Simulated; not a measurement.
Rf XIII, configuration [Rn] 5f6 (the NIST ground configuration). All-electron calculation, Dirac Kohn-Sham, relativistic LDA (MacDonald-Vosko exchange, VWN5 correlation), spin-unpolarised, spherical densities, finite nucleus; open shells fill j = l - 1/2 first; Fermi nuclear charge, rms radius 5.95 fm. Program: a radial shooting solver on a logarithmic mesh with Libxc functionals.

Normalised radial functions P(r) = r R(r) (large component), r in bohr:

```
   r/bohr * 5d3/2, o 5f5/2, + 6p3/2 (the largest magnitude, 1.45, reaches the edge; | marks zero, & curves that meet)
0.0009887                             &
 0.001142                             &
 0.001319                             &
 0.001523                             &
 0.001759                             &
 0.002031                             &
 0.002365                             &
 0.002731                             &
 0.003154                             &
 0.003642                             &
 0.004207                             &+
 0.004858                             &+
  0.00561                             &+
 0.006479                             &+
 0.007483                             &+
 0.008642                             & +
 0.009981                             & +
  0.01153                             o* +
  0.01331                             o* +
  0.01537                             o* +
  0.01775                             o * +
   0.0205                             o * +
  0.02368                             o  * +
  0.02735                             o   *+
  0.03158                             o   +*
  0.03648                             |o  +  *
  0.04212                             |o +    *
  0.04904                             |&       *
  0.05664                            +| o        *
  0.06541                          +  |  o       *
  0.07554                        +    |   o      *
  0.08724                       +     |     o   *
   0.1007                       +     |      o*
   0.1164                        +    |   *    o
   0.1344                           & |          o
   0.1552                      *      |+           o
   0.1792                 *           |    +       o
    0.207             *               |       +    o
    0.239             *               |        + o
   0.2761                 *           |     + o
   0.3188                        *    | &
   0.3682                         &   |    *
   0.4252                  o+         |             *
   0.4911            o    +           |                     *
   0.5672        o         +          |                          *
    0.655      o                 +    |                          *
   0.7564      o                      |   +                   *
   0.8736        o                    |           +     *
    1.017            o                |           *      +
    1.175                o            |      *             +
    1.356                     o       |   *              +
    1.567                        o    | *            +
    1.809                          o  |*        +
    2.089                            o*     +
    2.413                             &  +
    2.787                             &+
    3.218                             &
    3.717                             &
    4.293                             &
```

5d3/2: eigenvalue -408.79 eV, 2 radial nodes at r = 0.129, 0.344 bohr, <r> = 0.653 bohr, 90 % of the charge inside 0.939 bohr. 5f5/2: eigenvalue -237.74 eV, 1 radial node at r = 0.338 bohr, <r> = 0.785 bohr, 90 % of the charge inside 1.17 bohr. 6p3/2: eigenvalue -212.35 eV, 4 radial nodes at r = 0.0535, 0.149, 0.333, 0.714 bohr, <r> = 1.23 bohr, 90 % of the charge inside 1.71 bohr.

Run time: the run behind this took 0.17 s (wall time) on one thread (processor not recorded).
